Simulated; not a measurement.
Results of a calculation; reference values are marked as such.
Lr III, 101 electrons, occupied as [Rn] 5f14 7s1 (the NIST ground configuration). Level of theory: Dirac Kohn-Sham, exchange-only PBE, spin-unpolarised, spherical densities, finite nucleus; Fermi nuclear charge, rms radius 5.95 fm (estimated from 0.836 A^(1/3) + 0.57 fm) (a radial shooting solver on a logarithmic mesh with Libxc functionals).

Normalised radial functions P(r) = r R(r) (large component), r in bohr:

```
   r/bohr * 6s1/2, o 6p1/2, + 5f7/2 (the largest magnitude, 1.04, reaches the edge; | marks zero, & curves that meet)
  0.00233                             +o  *
 0.003209                             + o *
 0.004384                             + o *
 0.005989                             +  o*
 0.008182                             +  *o
  0.01127                             +*  o
  0.01539                           * +    o
  0.02103                         *   +    o
  0.02896                       *     +   o
  0.03957                         *   |&
  0.05405                         o   |*+
  0.07385                      o      |   +  *
   0.1017                        o    |       &
   0.1389                            *|  o        +
   0.1898                  *          |         o    +
   0.2593                      *      |    o      +
   0.3571                    o       +|          *
   0.4878             + o             |              *
   0.6665  +                     *    | o
   0.9105  +*                         |                     o
    1.254  *      +                   |                          o
    1.713              *   +          |                 o
     2.34                        &    |      o
    3.223                           +*| o
    4.403                             &
    6.015                             &
    8.217                             &
```

6s1/2: eigenvalue -85.257 eV, 5 radial nodes at r = 0.0124, 0.0525, 0.136, 0.296, 0.627 bohr, <r> = 1.18 bohr, 90 % of the charge inside 1.67 bohr. 6p1/2: eigenvalue -59.384 eV, 4 radial nodes at r = 0.0426, 0.128, 0.294, 0.648 bohr, <r> = 1.30 bohr, 90 % of the charge inside 1.88 bohr. 5f7/2: eigenvalue -25.391 eV, 1 radial node at r = 0.353 bohr, <r> = 1.01 bohr, 90 % of the charge inside 1.61 bohr.

The calculation behind this took 0.2 s of wall time on one thread (processor not recorded).
